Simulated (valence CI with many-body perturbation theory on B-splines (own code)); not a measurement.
**From CI to CI+MBPT in Og36+**

Calculated by configuration interaction combined with many-body perturbation theory (CI+MBPT): four valence electrons over a frozen Dirac-Fock core [Xe] 4f14 5d10, radial functions for each j: 8 s, 8 p, 9 d, 9 f, 6 g, 3 h, 2 i, with the one-electron correlation potential Σ1 (screened to all orders), the two-electron term Σ2, the three-electron term Σ3, Breit, model QED; selected single and double excitations, second order for the rest (own B-spline code, finite nucleus).

The last digits are not significant, and no measured levels were compared; by estimate large intervals hold to a few tenths of a per cent, small ones and those within an open d or f shell to about a per cent. Core correlation moves these levels by up to 15000 cm⁻¹, and in measured spectra 5 to 20 % of such shifts remained as error; rates that hang on mixing are uncertain with them. The start configuration was taken from a lighter ion of the sequence.

Each rung adds one term. CI alone is the Dirac-Coulomb CI over the frozen core; QED comes last and gives the full result, which names the levels. Energies are above (5f5/2^4) J=4 on the same rung, in cm⁻¹.

Levels are named by their leading jj configuration (3d3/2^4 stands for four electrons in 3d with j = 3/2), which in mixed levels can hold well under half, so a name can repeat and another be missing. Letters in brackets count levels of one name in rising energy.

| Level | CI alone |
| --- | --- |
| (5f5/2^4) J=2 | 22568 |
| (5f5/2^4) J=0 | 74080 |
| (5f5/2^3 5f7/2) J=5 [a] | 84726 |
| (5f5/2^3 5f7/2) J=4 [a] | 98160 |
| (5f5/2^3 5f7/2) J=1 [a] | 102084 |
| (5f5/2^3 5f7/2) J=6 [a] | 109035 |
| (5f5/2^3 5f7/2) J=3 [a] | 110189 |
| (5f5/2^3 5f7/2) J=2 [a] | 111623 |
| (5f5/2^3 5f7/2) J=7 | 114675 |
| (5f5/2^3 5f7/2) J=3 [b] | 114373 |
| (5f5/2^3 5f7/2) J=8 | 118440 |
| (5f5/2^3 5f7/2) J=2 [b] | 121671 |
| (5f5/2^3 5f7/2) J=5 [b] | 132990 |
| (5f5/2^3 5f7/2) J=4 [b] | 145420 |
| (5f5/2^3 5f7/2) J=1 [b] | 153970 |
| (5f5/2^3 5f7/2) J=4 [c] | 167099 |

Task: What do these energies become with core correlation, Breit and QED?

Result: (5f5/2^4) J=2 22312 (-255); (5f5/2^4) J=0 72723 (-1357); (5f5/2^3 5f7/2) J=5 [a] 85559 (+833); (5f5/2^3 5f7/2) J=4 [a] 98759 (+600); (5f5/2^3 5f7/2) J=1 [a] 103180 (+1096); (5f5/2^3 5f7/2) J=6 [a] 108119 (-916); (5f5/2^3 5f7/2) J=3 [a] 110936 (+746); (5f5/2^3 5f7/2) J=2 [a] 111832 (+209); (5f5/2^3 5f7/2) J=7 112212 (-2462); (5f5/2^3 5f7/2) J=3 [b] 114526 (+153); (5f5/2^3 5f7/2) J=8 115118 (-3322); (5f5/2^3 5f7/2) J=2 [b] 121970 (+300); (5f5/2^3 5f7/2) J=5 [b] 131319 (-1671); (5f5/2^3 5f7/2) J=4 [b] 143734 (-1686); (5f5/2^3 5f7/2) J=1 [b] 153121 (-849); (5f5/2^3 5f7/2) J=4 [c] 164963 (-2136).

Task: How does the ionisation energy move along the ladder, and which term matters most?

Result: CI alone 1130.7, + Σ1 1133.9, + Σ2 1138.0, + Σ3 1137.9, + Breit 1137.5, + QED 1137.7 eV. The largest step is Σ2, 4.1 eV.

Cost: the calculation behind this took 7 min of wall time on one thread of Arm Neoverse V1. The host was shared with other jobs.
